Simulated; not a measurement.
Reactions of C$_{2}$H$_{6}$Sn (`C=[CH][SnH3]`).

Isolated molecules relaxed with PBE0-D4/def2-TZVP; ΔE leaves out vibrations. CCSD(T)/CBS adds triple-zeta CCSD(T) − MP2 to the extrapolated MP2 energy (def2 sets, frozen cores). This one scheme is used for every species, atoms too. Functionals use def2-TZVPP. No spin–orbit coupling; open shells (•) take unrestricted orbitals. Spin–orbit coupling would lower the free atoms: a little for F. Elements past krypton have def2 core potentials. For Sn outer-core shells are correlated without core-valence functions, so the limit isn't a true one: a few kJ/mol of doubt a bond, and 10 to 20 or more in all where bonds break to atoms. One conformer a species, not always the lowest.

```tsv
reaction	ωB97M-V (eV)	PBE0-D4 (eV)	B2PLYP (eV)	CCSD/CBS(def2) (eV)	CCSD(T)/CBS(def2) (eV)
`C=[CH][SnH3]` + `FBF` → `F[B](F)[SnH3]` + `C=C`	-0.08	-0.11	-0.04	-0.03	-0.02
`C=[CH][SnH3]` + `CCO` → `CC[O][SnH3]` + `C=C`	-0.35	-0.30	-0.39	-0.38	-0.38
`C=[CH][SnH3]` + `OCF` → `FC[O][SnH3]` + `C=C`	-0.45	-0.38	-0.47	-0.45	-0.45
`C=[CH][SnH3]` + `CC(F)CCl` → `C=[CH][SnH2][CH3]` + `FCCCl`	-0.04	-0.05	-0.09	-0.12	-0.13
`C=[CH][SnH3]` + `FCS` → `FC[S][SnH3]` + `C=C`	-0.80	-0.82	-0.79	-0.81	-0.81
`C=[CH][SnH3]` + F• → `C=[CH][SnH2]`• + H–F	-2.60	-2.62	-2.63	-2.59	-2.66
`C=[CH][SnH3]` + `FC(F)(F)S` → `C=CSC(F)(F)F` + `[SnH4]`	0.13	0.08	0.16	0.24	0.22
`C=[CH][SnH3]` + `[OH][AlH][OH]` → `C=C[O][AlH][OH]` + `[SnH4]`	0.36	0.31	0.38	0.50	0.51
`C=[CH][SnH3]` + `[SiH3]S` → `[SiH3][S][SnH3]` + `C=C`	-0.90	-0.93	-0.89	-0.92	-0.92
`C=[CH][SnH3]` + `CCS` → `CC[S][SnH3]` + `C=C`	-0.77	-0.81	-0.76	-0.79	-0.80
```

Largest T1 diagnostic: 0.023, for `C=[CH][SnH2]`•.

Wall times of runs on species here (2 to 12 atoms): PBE0-D4/def2-TZVPP single point (24 runs), 0.15 to 8.5 s each; PBE0-D4/def2-TZVP vibrational analysis (18 runs), 1.2 s to 2.9 min each. They ran on 2 to 4 threads of various AMD EPYC, Arm Neoverse and Intel Xeon processors (where recorded). Some hosts were shared with other jobs. The program was a development build.
